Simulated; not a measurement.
Ionisation ladder of lawrencium, from Lr88+ to Lr102+. Each ion is in the ground configuration listed by NIST, and IE = E(next ion) - E(this ion), with E = 0 for the bare nucleus. All-electron calculation, scalar-relativistic Kohn-Sham, PBE, spin-unpolarised, spherical densities, point nucleus. Program: a radial shooting solver on a logarithmic mesh with Libxc functionals.

Lr88+: configuration [Ne] 3s2 3p3; E (hartree) -26443.1157; IE, Delta-SCF (eV) 13748.5; -e(HOMO) (eV) 13662.0; HOMO 3p; IE, NIST (eV) 13300; kind theory; error (eV) +448.5
Lr89+: configuration [Ne] 3s2 3p2; E (hartree) -25937.8693; IE, Delta-SCF (eV) 13940.5; -e(HOMO) (eV) 13853.6; HOMO 3p; IE, NIST (eV) 15300; kind theory; error (eV) -1359.5
Lr90+: configuration [Ne] 3s2 3p1; E (hartree) -25425.5648; IE, Delta-SCF (eV) 14132.0; -e(HOMO) (eV) 14044.8; HOMO 3p; IE, NIST (eV) 15600; kind theory; error (eV) -1468.0
Lr91+: configuration [Ne] 3s2; E (hartree) -24906.2247; IE, Delta-SCF (eV) 16147.3; -e(HOMO) (eV) 16056.8; HOMO 3s; IE, NIST (eV) 16000; kind theory; error (eV) +147.3
Lr92+: configuration [Ne] 3s1; E (hartree) -24312.8242; IE, Delta-SCF (eV) 16344.4; -e(HOMO) (eV) 16252.4; HOMO 3s; IE, NIST (eV) 16200; kind theory; error (eV) +144.4
Lr93+: configuration [Ne]; E (hartree) -23712.1780; IE, Delta-SCF (eV) 34054; -e(HOMO) (eV) 33817; HOMO 2p; IE, NIST (eV) 32400; kind theory; error (eV) +1654.4
Lr94+: configuration [He] 2s2 2p5; E (hartree) -22460.7020; IE, Delta-SCF (eV) 34577; -e(HOMO) (eV) 34337; HOMO 2p; IE, NIST (eV) 32900; kind theory; error (eV) +1676.7
Lr95+: configuration [He] 2s2 2p4; E (hartree) -21190.0303; IE, Delta-SCF (eV) 35101; -e(HOMO) (eV) 34859; HOMO 2p; IE, NIST (eV) 33400; kind theory; error (eV) +1700.7
Lr96+: configuration [He] 2s2 2p3; E (hartree) -19900.1030; IE, Delta-SCF (eV) 35626; -e(HOMO) (eV) 35382; HOMO 2p; IE, NIST (eV) 33900; kind theory; error (eV) +1725.7
Lr97+: configuration [He] 2s2 2p2; E (hartree) -18590.8829; IE, Delta-SCF (eV) 36151; -e(HOMO) (eV) 35906; HOMO 2p; IE, NIST (eV) 41600; kind theory; error (eV) -5449.2
Lr98+: configuration [He] 2s2 2p1; E (hartree) -17262.3666; IE, Delta-SCF (eV) 36674; -e(HOMO) (eV) 36429; HOMO 2p; IE, NIST (eV) 42300; kind theory; error (eV) -5625.5
Lr99+: configuration [He] 2s2; E (hartree) -15914.6052; IE, Delta-SCF (eV) 43482; -e(HOMO) (eV) 43249; HOMO 2s; IE, NIST (eV) 43200; kind theory; error (eV) +282.3
Lr100+: configuration [He] 2s1; E (hartree) -14316.6613; IE, Delta-SCF (eV) 43970; -e(HOMO) (eV) 43738; HOMO 2s; IE, NIST (eV) 43759; kind theory; error (eV) +211.0
Lr101+: configuration [He]; E (hartree) -12700.7948; IE, Delta-SCF (eV) 171829; -e(HOMO) (eV) 170785; HOMO 1s; IE, NIST (eV) 170116; kind theory; error (eV) +1712.9
Lr102+: configuration 1s1; E (hartree) -6386.1991; IE, Delta-SCF (eV) 173777; -e(HOMO) (eV) 172857; HOMO 1s; IE, NIST (eV) 172928; kind theory; error (eV) +849.3

Reference values: NIST Atomic Spectra Database (exp. = measured, semi-emp. = semi-empirical, theory = theoretical value adopted there). The ionisation energy per charge of the ion left behind rises most, in proportion, at Lr101+ ([He]), from 435.35 to 1684.6 eV. Spin polarisation and multiplet splitting are left out, so open shells lie too high by an amount that depends on their filling. Spin-orbit splitting is averaged out at the scalar-relativistic level. Nuclear size, the Breit interaction and QED, all absent here, shift the 1s and 2s values of heavy ions.

Beside tabulated values, note that spin-unpolarised runs miss the spin-polarisation part of the exchange energy of open shells, and scalar-relativistic runs lack spin-orbit coupling.

Timing: 15 timed runs behind this took 0.02 to 0.07 s of wall time each (median 0.05 s), on one thread (processor not recorded).
